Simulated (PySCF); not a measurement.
Input for PySCF:
```python
from pyscf import gto, scf, dft

mol = gto.M(
    atom='''
Si    0.00172380    0.00046639    0.05606838
H    -0.01025152    1.41163100   -0.27334508
H     1.21691602   -0.70748096   -0.29344641
H    -1.23079768   -0.71067955   -0.21816587
''',
    basis='cc-pv(t+d)z',
    spin=1,
    verbose=4,
)

mf = dft.UKS(mol)
mf.xc = 'pbe'
mf = mf.density_fit(auxbasis='def2-universal-jkfit')
mf.kernel()
```

Task: Estimate the HOMO energy that DF-PBE/cc-pV(T+d)Z (PySCF) returns for this input.

Result: -4.97 eV

Task: What nuclear repulsion energy does DF-PBE/cc-pV(T+d)Z give?

Result: 15.9851 Eh

Task: Predict the total energy from DF-PBE/cc-pV(T+d)Z.

Result: -291.0776 Eh

Task: What Mulliken (on the basis functions themselves) charges in atom order does DF-PBE/cc-pV(T+d)Z give?

Result: Si1 0.07, H2 -0.02, H3 -0.02, H4 -0.02

Task: Estimate the number of basis functions that DF-PBE/cc-pV(T+d)Z returns for this input.

Result: 81

These values belong to the state on which the SCF converged, which isn't shown to be the lowest.
